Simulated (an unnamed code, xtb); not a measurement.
**Two structures of BrFMgOSn**

Structure a is a singlet given by its coordinates and structure b is a singlet given by its coordinates. Both are isolated molecules in the gas phase, relaxed with BLYP-D3(BJ)/def2-SVP.

a (Å):

```
atom    x (Å)    y (Å)    z (Å)
  Br  -2.8848  -4.3258  -0.1398
   F  -2.4714  -1.2146  -2.5634
  Mg  -2.3914  -1.8060  -0.8874
   O  -2.0428  -1.3210   0.9387
  Sn  -2.2424  -2.8354   2.1721
```

Close contacts (Å): Br1–Mg3 2.67, Br1–Sn5 2.82, F2–Mg3 1.78, Mg3–O4 1.92, O4–Sn5 1.96.

b (Å):

| atom | x (Å) | y (Å) | z (Å) |
| --- | --- | --- | --- |
| Br | -2.7021 | -5.2879 | 0.5247 |
| F | -2.4647 | -1.9853 | -1.5899 |
| Mg | -2.4746 | -2.9568 | 0.1174 |
| O | -2.2418 | -1.2150 | 0.9623 |
| Sn | -2.2019 | -0.0323 | -0.6012 |

Close contacts (Å): Br1–Mg3 2.38, F2–Mg3 1.96, F2–Sn5 2.20, Mg3–O4 1.95, Mg3–Sn5 3.02, O4–Sn5 1.96.

Energies in hartree; the thermal terms are from BLYP-D3(BJ)/def2-SVP harmonic frequencies (ideal gas, rigid rotor, one conformer each, 298.15 K, 1 atm) and include the zero-point energy:

```
                               a            b
E, CCSD(T)/def2-SVP  −3160.123604  −3160.131755
    E, MP2/def2-SVP  −3160.098412  −3160.105867
  E, MP2/def2-TZVPP  −3161.247482  −3161.251748
  zero-point energy      0.006385      0.006630
       H(298 K) − E      0.014540      0.014453
       G(298 K) − E     −0.028910     −0.028142
```

Problem. Correct the CCSD(T) difference for the basis set by the MP2 change, then work out ΔE, ΔE₀, ΔH and ΔG for a → b in kJ/mol (1 Eh = 2625.50 kJ/mol) and the equilibrium ratio [b]/[a].

Solution. 1. Differences b − a: CCSD(T) −0.008151, MP2 in the small set −0.007455, MP2 in the large set −0.004266 Eh.
2. ΔE = −0.008151 + (−0.004266 − (−0.007455)) = −0.004962 Eh = −13.03 kJ/mol.
3. ΔE₀ = ΔE + ΔZPE = −0.004962 + (+0.000245) Eh = −12.38 kJ/mol.
4. ΔH = ΔE + (−0.000087) Eh = −13.26 kJ/mol.
5. ΔG = ΔE + (+0.000768) Eh = −11.01 kJ/mol, so ΔS = (ΔH − ΔG)/T = −7.5 J/(mol K).
6. kT = 0.9442 mEh, so K = [b]/[a] = exp(−ΔG/kT) = exp(+4.44) ≈ 85.

Structure b is favoured at this temperature. An error of 4 kJ/mol in ΔG would change K by a factor of 5. Mirror images and further conformers aren't counted.

Other levels gave ΔE = −6.4 (BLYP-D3(BJ)/def2-SVP); −23.5 (HF/def2-SVP); −19.6 (MP2/def2-SVP); −21.4 (CCSD(T)/def2-SVP) kJ/mol. The correlated steps freeze 16 core orbitals; the filled d shell of Br and Sn is correlated; the last core shell of Mg is correlated, in a basis made for valence electrons. Atoms past krypton carry core potentials in the def2 sets, without spin–orbit terms. Programs: unnamed code.

The unnamed code was a development build.
